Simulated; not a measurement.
Ligand-field states of cis-[Ni(H2O)2(en)2]2+ (C4H20N4NiO2²⁺) at its PBE-D4/def2-SVP geometry (relaxed as a triplet).

```xyz
31

Ni   -0.101    0.240    0.312
O     0.868    1.120    2.076
H     0.450    1.259    2.949
H     1.747    1.539    2.156
O    -1.878    1.299    1.049
H    -1.876    2.163    1.507
H    -2.804    0.994    1.105
N     1.681   -0.806   -0.120
C     1.811   -1.880    0.905
C     0.448   -2.518    1.126
N    -0.526   -1.456    1.496
H     1.671   -1.234   -1.059
H     2.531   -0.223   -0.117
H     2.561   -2.645    0.617
H     2.166   -1.407    1.843
H     0.091   -3.004    0.193
H     0.514   -3.317    1.894
H    -0.383   -1.204    2.487
H    -1.484   -1.834    1.458
N     0.319    1.948   -0.859
C    -0.083    1.643   -2.259
C    -1.381    0.851   -2.237
N    -1.193   -0.362   -1.392
H    -0.259    2.729   -0.510
H     1.284    2.310   -0.845
H    -0.199    2.560   -2.874
H     0.728    1.047   -2.729
H    -2.188    1.457   -1.778
H    -1.705    0.598   -3.268
H    -0.701   -1.084   -1.941
H    -2.111   -0.783   -1.186
```

CASSCF(8,5) on the Ni 3d shell in def2-SVP, averaged with equal weights over 10 triplets and 15 singlets, then SC-NEVPT2; no spin–orbit coupling. The space holds no ligand orbitals and no second d shell, so covalent complexes are described poorly.

(1) Estimate the states' energies above the lowest.

## Answers

(1) 
| state | CASSCF (eV) | NEVPT2 (eV) |
| --- | --- | --- |
| triplet 1 | 0.00 | 0.00 |
| triplet 2 | 0.79 | 1.07 |
| triplet 3 | 0.95 | 1.30 |
| triplet 4 | 0.96 | 1.31 |
| triplet 5 | 1.53 | 2.03 |
| triplet 6 | 1.57 | 2.09 |
| triplet 7 | 1.61 | 2.18 |
| triplet 8 | 3.44 | 3.59 |
| triplet 9 | 3.49 | 3.65 |
| triplet 10 | 3.64 | 3.81 |
| singlet 1 | 2.23 | 2.00 |
| singlet 2 | 2.26 | 2.07 |
| singlet 3 | 2.98 | 3.08 |
| singlet 4 | 3.12 | 3.27 |
| singlet 5 | 3.14 | 3.30 |
| singlet 6 | 3.66 | 3.59 |
| singlet 7 | 3.86 | 3.96 |
| singlet 8 | 3.88 | 3.98 |
| singlet 9 | 4.14 | 4.29 |
| singlet 10 | 4.52 | 4.90 |
| singlet 11 | 4.57 | 4.95 |
| singlet 12 | 4.60 | 4.97 |
| singlet 13 | 4.67 | 5.05 |
| singlet 14 | 4.68 | 5.06 |
| singlet 15 | 8.80 | 8.44 |
The lowest NEVPT2 state is a triplet. Hardware: 2 threads of AMD EPYC 7R13 on a shared host and a share (18 GiB) of an NVIDIA H100 80GB HBM3. Wall time 5.4 min, peak host memory 2.4 GiB.
